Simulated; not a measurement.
Consider the formal exchange of groups at a B–N bond: `CNBOCF` + `CCCCO` → `OBOCF` + `CCCCNC`.

Isolated molecules relaxed with PBE0-D4/def2-TZVP; ΔE leaves out vibrations. CCSD(T)/CBS is the MP2 limit (def2-TZVPP, def2-QZVPP) plus CCSD(T) − MP2 in def2-TZVPP, frozen cores. DFT in def2-TZVPP. One conformer a species, not always the lowest.

```
             level  ΔE (kJ/mol)
            PBE-D4        -34.2
         r2SCAN-D4        -36.0
           PBE0-D4        -36.3
           ωB97X-V        -36.6
           ωB97M-V        -37.6
              PBE0        -34.0
SCS-MP2/def2-TZVPP        -41.2
    MP2/def2-QZVPP        -42.9
```

(1) What does CCSD(T)/CBS give? (An estimate is asked.)

Largest T1 diagnostic among the species: 0.013.

Results:

(1) The calculation gave: -37.9 kJ/mol. The listed levels differ from it by 3.7, 1.9, 1.6, 1.3, 0.3, 3.9, -3.3, -5.0 kJ/mol.

The D4 term adds −3.8 kJ/mol with B3LYP and −2.4 kJ/mol with PBE0; it sums over pairs of atoms, weighted by their polarisabilities, and B3LYP, whose exchange is more repulsive, gets the larger term.

B3LYP here is the variant with VWN-RPA as its local correlation; programs differ in this.

CCSD(T)/CBS has its own doubt, a few kJ/mol and more with outer-core shells, so smaller differences from it don't rank the levels.

Wall-clock times of runs on species here (9 to 19 atoms): PBE-D4/def2-TZVPP single point (4 runs), 1.8 to 3.2 s each on 2 to 4 threads, plus one NVIDIA H100 GPU for one of the runs; PBE0-D4/def2-TZVP vibrational analysis (2 runs), 1.8 to 3.7 min each on 2 to 4 threads. They ran on various AMD EPYC, Arm Neoverse and Intel Xeon processors. The hosts and some GPUs were shared, so the times are rough. The program was a development build.
